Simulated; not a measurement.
Reactions of `B[SiH](C)Cl`.

Computed with an electronic-structure code on PBE0-D4/def2-TZVP structures; ΔE is electronic, products minus reactants. CBS: MP2 limit from def2 TZ/QZ plus the TZ coupled-cluster correction, frozen cores. This one scheme is used for every species. For Br, Ga outer-core shells are correlated without core-valence functions, which leaves a few kJ/mol of doubt a bond. Scalar relativity is left out up to krypton. One conformer a species, not always the lowest.

Problem. Order these by ΔE at CCSD(T)/CBS, lowest first. (Best estimate.)
A. `B[SiH](C)Cl` + `C[Si](O)(O)O` → `BO[Si](C)(O)O` + `C[SiH2]Cl`
B. `B[SiH](C)Cl` + `C=C=N` → `BN=C=C` + `C[SiH2]Cl`
C. `B[SiH](C)Cl` + HBr → `BBr` + `C[SiH2]Cl`
D. `B[SiH](C)Cl` + `S[SiH2]Cl` → `C[SiH](Cl)S[SiH2]Cl` + BH₃
E. `B[SiH](C)Cl` + `[F][GaH2]` → `[BH2][GaH][F]` + `C[SiH2]Cl`
F. `B[SiH](C)Cl` + `C#CCCF` → `B[SiH](C)C#C` + `FCCCl`
G. `B[SiH](C)Cl` + `CC(C)[O][Al]([F])[Cl]` → `C[SiH](Cl)[Al]([F])[Cl]` + `BOC(C)C`

Solution. A (-161.4 kJ/mol), B (-149.0 kJ/mol), C (-115.0 kJ/mol), D (-93.9 kJ/mol), G (-46.9 kJ/mol), E (-15.0 kJ/mol), F (+100.2 kJ/mol).

Largest T1 diagnostic: 0.017, for `BN=C=C`.

Wall-clock times of runs on species here: PBE0-D4/def2-TZVP vibrational analysis (14 runs), 3.5 s to 3.6 min each. They ran on 2 to 4 threads of various AMD EPYC and Arm Neoverse processors (where recorded). Some shared hosts; development build.
